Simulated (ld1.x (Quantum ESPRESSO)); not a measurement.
In (Z = 49): TM pseudisation with Wu–Cohen, non-relativistic reference atom.

ld1.x (Quantum ESPRESSO) 7.5 input, shortened:

```
&input
   title='In', zed=49., rel=0, dft='WC', iswitch=3,
   config='[Kr] 4d10 4f-2 5s2 5p1'
 /
 &inputp
   pseudotype=2, tm=.true., lloc=-1, rcloc=2.05,
   nlcc=.true., new_core_ps=.true.
 /
4
5S  1  0   2.00   0.00  2.00  2.00  0.0
5P  2  1   1.00   0.00  2.55  2.55  0.0
4D  3  2  10.00   0.00  1.05  1.05  0.0
4F  4  3  -2.00   0.05  2.75  2.75  0.0
 &test
   configts(1)='4d10 5s2 5p1'
 /
```

All-electron outer shells of the reference configuration (Wu–Cohen, non-relativistic, ld1.x):

```tsv
shell	level (eV)	outermost node (bohr)	outermost maximum (bohr)
4s	-110.67	0.43	0.80
4p	-76.07	0.42	0.83
4d	-19.73	0.40	0.92
5s	-7.71	1.06	2.24
5p	-2.59	1.16	2.88
```

(1) Estimate the cutoffs (Ry, on a coarse ladder) from which the occupation-weighted sum of valence levels, in a spherical-Bessel basis at the reference potential, stays within 10 and 1 mRy of its value at 400 Ry.

(2) What does a ghost test show?

(3) Which valence shell sets the plane-wave cutoff?

(4) Tests: 4d10 5s2 5p0; 4d10 5s1 5p0; 4d10 5s0 5p0; 4d10 5s2 5p0.5; 4d10 5s1 5p2; 4d10 5s2 5p1.3; 4d10 5s1 5p1. Which has the largest error in its energy relative to the reference configuration, and how large is it?

Results:

(1) 100 Ry and 120 Ry.

(2) Ghost state, extra bound levels that the all-electron valence spectrum of the same l lacks: s at -3.5 eV. A true bound ghost makes a file unfit for plane-wave use. The logarithmic derivative shows an extra or strongly shifted pseudo pole above the reference energy (s near -0.27 Ry).

(3) 4d: its level needs 100 Ry to come within 1 mRy, against 21 Ry for 5s.

(4) 4d10 5s1 5p0, with +55 meV (all-electron minus pseudo) on +23.86 eV.

Timing: the run behind this took 1 s of wall time on one thread (processor not recorded).
